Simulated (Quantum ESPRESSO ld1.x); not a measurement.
All-electron atom: Po82+ in [He].

Method: Dirac Kohn-Sham, BLYP, spin-unpolarised, spherical densities, point nucleus; computed with ld1.x of Quantum ESPRESSO 7.5.

Energy parts (hartree):
part                     energy
total                  -7822.06
kinetic                 9894.34
electron-nucleus      -17777.52
Hartree                  123.68
exchange-correlation     -62.56

Orbitals (lengths in bohr, moments of r in powers of bohr; r(max) is where P^2 peaks):
| orbital | occ. | eigenvalue (hartree) | <r^2> | r(max) |
|---|---|---|---|---|
| 1s1/2 | 2 | -3857.44 | 0.0003313 | 0.0094 |

The highest occupied level is 1s1/2 at -104966 eV. For comparison, the ionisation energy in NIST's Atomic Spectra Database is 105064.3 eV (theoretical). In exact Kohn-Sham theory the highest level is minus the ionisation energy; the functional's error, spin-orbit coupling or QED terms that a run lacks, the filling of open shells and the uncertainty of a tabulated value can all part the two. The density falls to 0.001 e/bohr^3 at r = 0.11 bohr.

Run time: the calculation behind this took 0.68 s of wall time on one thread (processor not recorded).
